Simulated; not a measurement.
The aim was a calculation of C₃H₇O, charge -1, singlet, geometry from GFN2-xTB (a state made from the parent by changing its charge) (a gas-phase anion, which may not be bound at this level) with HF/def2-SV(P) run with an electronic-structure code.

Here is a job for the program.
Input:
```yaml
crystal:
  periodic: [false, false, false]
  atoms:
    - {symbol: C, position: [-1.12756485, -0.86254640, -0.00779438]}
    - {symbol: C, position_ang: [-0.07437412, 0.29509857, -0.23654507]}
    - {symbol: C, position_ang: [1.33993498, -0.41286726, -0.22263065]}
    - {symbol: O, position_ang: [-0.18679928, 1.30115493, 0.57799842]}
    - {symbol: H, position_ang: [-0.98941245, -1.28728552, 0.98628130]}
    - {symbol: H, position_ang: [-1.02648925, -1.65506640, -0.75421189]}
    - {symbol: H, position_ang: [-2.13317199, -0.44792335, -0.06537123]}
    - {symbol: H, position_ang: [-0.22350034, 0.57876120, -1.35559147]}
    - {symbol: H, position_ang: [1.52767070, -0.82857028, 0.76712799]}
    - {symbol: H, position_ang: [1.39943842, -1.21296341, -0.96542862]}
    - {symbol: H, position_ang: [2.11188314, 0.32569888, -0.43497280]}
basis:
  gaussian:
    orbitals: def2-SV_P_.json
hamiltonian:
  xc: hf
total_charge: -1
```
The basis file holds def2-SV(P) in the JSON format of the Basis Set Exchange.

The log (banner, timings and long lists left out):

```
Error: invalid value for `crystal.atoms`: an atom of a molecule in open space has symbol and position_ang alone
```

### Question
Why isn't this the intended calculation, and what should change?

### Answer
position was typed without its unit. The program stops before any SCF cycle: `Error: invalid value for 'crystal.atoms': an atom of a molecule in open space has symbol and position_ang alone`. Mend: position_ang.
```diff
   atoms:
-    - {symbol: C, position: [-1.12756485, -0.86254640, -0.00779438]}
+    - {symbol: C, position_ang: [-1.12756485, -0.86254640, -0.00779438]}
```
The mended run converges to -192.31217 Eh.
